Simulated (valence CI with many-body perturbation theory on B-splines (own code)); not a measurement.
**E1 transitions of Lr⁹⁶⁺**

Calculated by valence CI with perturbative core correlation (CI+MBPT): five valence electrons over a frozen Dirac-Fock core [He], a basis of 9 s, 9 p, 8 d, 6 f, 3 g, 1 h functions for each j, with the one-electron correlation potential Σ1, the two-electron term Σ2, the three-electron term Σ3, Breit, model QED; selected CI, second order for the rest (own B-spline code, finite nucleus).

The last digits are not significant, and no measured levels were compared; by estimate large intervals hold to a few tenths of a per cent, small ones and those within an open d or f shell to about a per cent. Among the levels kept, up to 1500 cm⁻¹ of a level comes from second order outside the variational space, and about a tenth of that is noise between levels of different J, which matters for small intervals.

Lines 101 to 150 of 263 in falling wavelength, among levels below 26930 eV, chosen from the strongest by gf and those to the six lowest levels. Wavelengths and rates use the calculated energies. Electric multipoles are in the length gauge, E1 and E2 with the static RPA response of the core. Weak lines are less certain than strong ones. Lines between different terms over intervals too small for the method are left out, as are lines whose strength nearly cancels. The highest levels of a list are the least certain.

Levels are named by their leading jj configuration (3d3/2^4 stands for four electrons in 3d with j = 3/2), which in mixed levels can hold well under half, so a name can repeat and another be missing. Letters in brackets count levels of one name in rising energy.

| λ vac (Å) | Upper | Lower | A (s⁻¹) | S (a.u.) with core polarisation | S without |
| --- | --- | --- | --- | --- | --- |
| 1.601 | (2p1/2^2 2p3/2^3) J=3/2 | (2s 2p1/2^2 2p3/2^2) J=1/2 | 1.60e+14 | 1.30e-03 | 1.30e-03 |
| 1.599 | (2s 2p1/2^2 2p3/2 3p3/2) J=5/2 [b] | (2s^2 2p1/2^2 3p3/2) J=3/2 | 4.19e+14 | 5.08e-03 | 5.08e-03 |
| 1.599 | (2p1/2 2p3/2^4) J=1/2 | (2s 2p1/2 2p3/2^3) J=1/2 | 4.37e+14 | 1.76e-03 | 1.76e-03 |
| 1.599 | (2p1/2 2p3/2^4) J=1/2 | (2s 2p1/2 2p3/2^3) J=3/2 [b] | 8.87e+14 | 3.58e-03 | 3.58e-03 |
| 1.598 | (2s 2p1/2^2 2p3/2 3p1/2) J=1/2 | (2s^2 2p1/2^2 3p1/2) J=1/2 | 5.27e+14 | 2.12e-03 | 2.12e-03 |
| 1.597 | (2s 2p1/2^2 2p3/2 3d3/2) J=3/2 [b] | (2s^2 2p1/2^2 3d3/2) J=3/2 | 4.45e+14 | 3.58e-03 | 3.58e-03 |
| 1.597 | (2s 2p1/2^2 2p3/2 3p1/2) J=3/2 [b] | (2s^2 2p1/2^2 3p1/2) J=1/2 | 4.50e+14 | 3.62e-03 | 3.62e-03 |
| 1.596 | (2s 2p1/2^2 2p3/2 3s) J=1/2 | (2s^2 2p1/2^2 3s) J=1/2 | 4.78e+14 | 1.92e-03 | 1.92e-03 |
| 1.596 | (2s 2p1/2^2 2p3/2 3d3/2) J=5/2 [b] | (2s^2 2p1/2^2 3d3/2) J=3/2 | 4.77e+14 | 5.75e-03 | 5.75e-03 |
| 1.596 | (2s 2p3/2^4) J=1/2 | (2s^2 2p3/2^3) J=3/2 | 6.75e+14 | 2.71e-03 | 2.71e-03 |
| 1.593 | (2s 2p1/2^2 2p3/2 3p3/2) J=3/2 [b] | (2s^2 2p1/2^2 3p3/2) J=3/2 | 4.30e+14 | 3.43e-03 | 3.44e-03 |
| 1.593 | (2s 2p1/2^2 2p3/2 3d3/2) J=1/2 [b] | (2s^2 2p1/2^2 3d3/2) J=3/2 | 4.46e+14 | 1.78e-03 | 1.78e-03 |
| 1.592 | (2s 2p1/2^2 2p3/2 3s) J=3/2 [b] | (2s^2 2p1/2^2 3s) J=1/2 | 4.16e+14 | 3.31e-03 | 3.32e-03 |
| 1.591 | (2s 2p1/2^2 2p3/2 3p3/2) J=1/2 [b] | (2s^2 2p1/2^2 3p3/2) J=3/2 | 3.79e+14 | 1.51e-03 | 1.51e-03 |
| 1.589 | (2s 2p1/2^2 2p3/2^2) J=1/2 | (2s^2 2p1/2^2 2p3/2) J=3/2 | 3.47e+14 | 1.38e-03 | 1.38e-03 |
| 1.589 | (2s 2p1/2^2 2p3/2^2) J=3/2 | (2s^2 2p1/2^2 2p3/2) J=3/2 | 6.76e+14 | 5.35e-03 | 5.36e-03 |
| 1.582 | (2s 2p1/2 2p3/2^3) J=3/2 [b] | (2s^2 2p1/2 2p3/2^2) J=5/2 | 5.51e+14 | 4.30e-03 | 4.31e-03 |
| 1.578 | (2s 2p1/2 2p3/2^3) J=3/2 [b] | (2s^2 2p1/2 2p3/2^2) J=3/2 | 3.07e+13 | 2.39e-04 | 2.39e-04 |
| 1.578 | (2s 2p1/2 2p3/2^3) J=1/2 | (2s^2 2p1/2 2p3/2^2) J=3/2 | 5.78e+14 | 2.25e-03 | 2.25e-03 |
| 1.566 | (2p1/2^2 2p3/2^3) J=3/2 | (2s 2p1/2^2 2p3/2^2) J=5/2 | 1.76e+14 | 1.33e-03 | 1.33e-03 |
| 1.539 | (2s^2 2p1/2^2 4p1/2) J=1/2 | (2s^2 2p1/2^2 3s) J=1/2 | 3.74e+14 | 1.35e-03 | 1.35e-03 |
| 1.411 | (2s^2 2p1/2^2 4d3/2) J=3/2 | (2s^2 2p1/2^2 3p1/2) J=1/2 | 3.92e+14 | 2.17e-03 | 2.17e-03 |
| 1.390 | (2s^2 2p1/2^2 4p3/2) J=3/2 | (2s^2 2p1/2^2 3s) J=1/2 | 1.04e+14 | 5.51e-04 | 5.51e-04 |
| 1.387 | (2s^2 2p1/2^2 3p1/2) J=1/2 | (2s 2p1/2^2 2p3/2^2) J=1/2 | 2.85e+10 | 7.51e-08 | 7.51e-08 |
| 1.124 | (2s^2 2p1/2^2 3p3/2) J=3/2 | (2s 2p1/2^2 2p3/2^2) J=1/2 | 2.04e+10 | 5.73e-08 | 5.73e-08 |
| 1.107 | (2s^2 2p1/2^2 3p3/2) J=3/2 | (2s 2p1/2^2 2p3/2^2) J=5/2 | 1.02e+11 | 2.73e-07 | 2.73e-07 |
| 1.039 | (2s^2 2p1/2^2 3d3/2) J=3/2 | (2s^2 2p1/2 2p3/2^2) J=3/2 | 2.42e+10 | 5.36e-08 | 5.36e-08 |
| 0.8426 | (2s 2p1/2 2p3/2^3) J=3/2 [a] | (2s^2 2p1/2^2 2p3/2) J=3/2 | 1.08e+11 | 1.27e-07 | 1.27e-07 |
| 0.8330 | (2s 2p1/2 2p3/2^3) J=3/2 [b] | (2s^2 2p1/2^2 2p3/2) J=3/2 | 2.80e+11 | 3.20e-07 | 3.20e-07 |
| 0.8330 | (2s 2p1/2 2p3/2^3) J=1/2 | (2s^2 2p1/2^2 2p3/2) J=3/2 | 4.86e+11 | 2.77e-07 | 2.78e-07 |
| 0.8293 | (2s 2p3/2^4) J=1/2 | (2s^2 2p1/2 2p3/2^2) J=3/2 | 6.48e+11 | 3.65e-07 | 3.65e-07 |
| 0.7744 | (2s^2 2p1/2 2p3/2 3p1/2) J=3/2 [a] | (2s 2p1/2^2 2p3/2^2) J=1/2 | 1.95e+11 | 1.79e-07 | 1.79e-07 |
| 0.7696 | (2s^2 2p1/2 2p3/2 3p1/2) J=3/2 [b] | (2s 2p1/2^2 2p3/2^2) J=1/2 | 2.84e+12 | 2.56e-06 | 2.55e-06 |
| 0.7660 | (2s^2 2p1/2 2p3/2 3p1/2) J=3/2 [a] | (2s 2p1/2^2 2p3/2^2) J=5/2 | 1.97e+11 | 1.75e-07 | 1.75e-07 |
| 0.7656 | (2s^2 2p1/2 2p3/2 3p1/2) J=5/2 | (2s 2p1/2^2 2p3/2^2) J=5/2 | 6.04e+11 | 8.03e-07 | 8.03e-07 |
| 0.7613 | (2s^2 2p1/2 2p3/2 3p1/2) J=3/2 [b] | (2s 2p1/2^2 2p3/2^2) J=5/2 | 3.68e+12 | 3.21e-06 | 3.21e-06 |
| 0.7552 | (2s 2p1/2^2 2p3/2 3s) J=3/2 [a] | (2s 2p1/2^2 2p3/2^2) J=1/2 | 4.48e+14 | 3.81e-04 | 3.81e-04 |
| 0.7519 | (2s^2 2p1/2 2p3/2 3s) J=3/2 [a] | (2s^2 2p1/2 2p3/2^2) J=1/2 | 2.26e+12 | 1.90e-06 | 1.90e-06 |
| 0.7512 | (2s^2 2p1/2 2p3/2 3s) J=1/2 | (2s^2 2p1/2 2p3/2^2) J=1/2 | 4.59e+14 | 1.92e-04 | 1.92e-04 |
| 0.7506 | (2s^2 2p1/2 2p3/2 3s) J=3/2 [b] | (2s^2 2p1/2 2p3/2^2) J=1/2 | 4.56e+14 | 3.81e-04 | 3.80e-04 |
| 0.7504 | (2s 2p1/2^2 2p3/2 3s) J=1/2 | (2s 2p1/2^2 2p3/2^2) J=3/2 | 1.13e+15 | 4.72e-04 | 4.72e-04 |
| 0.7503 | (2s 2p1/2^2 2p3/2 3s) J=1/2 | (2s 2p1/2^2 2p3/2^2) J=1/2 | 4.67e+14 | 1.95e-04 | 1.95e-04 |
| 0.7495 | (2s 2p1/2^2 2p3/2 3s) J=5/2 | (2s 2p1/2^2 2p3/2^2) J=5/2 | 6.43e+14 | 8.02e-04 | 8.01e-04 |
| 0.7494 | (2s 2p1/2^2 2p3/2 3s) J=3/2 [b] | (2s 2p1/2^2 2p3/2^2) J=3/2 | 6.03e+14 | 5.01e-04 | 5.01e-04 |
| 0.7493 | (2s 2p1/2^2 2p3/2 3s) J=3/2 [b] | (2s 2p1/2^2 2p3/2^2) J=1/2 | 7.76e+10 | 6.44e-08 | 6.44e-08 |
| 0.7487 | (2s^2 2p1/2^2 3s) J=1/2 | (2s^2 2p1/2^2 2p3/2) J=3/2 | 1.36e+15 | 5.63e-04 | 5.63e-04 |
| 0.7475 | (2s^2 2p1/2 2p3/2 3s) J=3/2 [a] | (2s^2 2p1/2 2p3/2^2) J=5/2 | 1.12e+14 | 9.20e-05 | 9.20e-05 |
| 0.7472 | (2s 2p1/2^2 2p3/2 3s) J=3/2 [a] | (2s 2p1/2^2 2p3/2^2) J=5/2 | 1.03e+15 | 8.45e-04 | 8.45e-04 |
| 0.7468 | (2s^2 2p1/2 2p3/2 3s) J=5/2 | (2s^2 2p1/2 2p3/2^2) J=5/2 | 6.41e+14 | 7.91e-04 | 7.91e-04 |
| 0.7467 | (2s^2 2p1/2 2p3/2 3s) J=3/2 [a] | (2s^2 2p1/2 2p3/2^2) J=3/2 | 5.81e+14 | 4.78e-04 | 4.78e-04 |

Timing: the calculation behind this took 3.7 min (wall time) on one thread of Intel Xeon Platinum 8259CL (Skylake/Cascade Lake). The host was shared with other jobs.
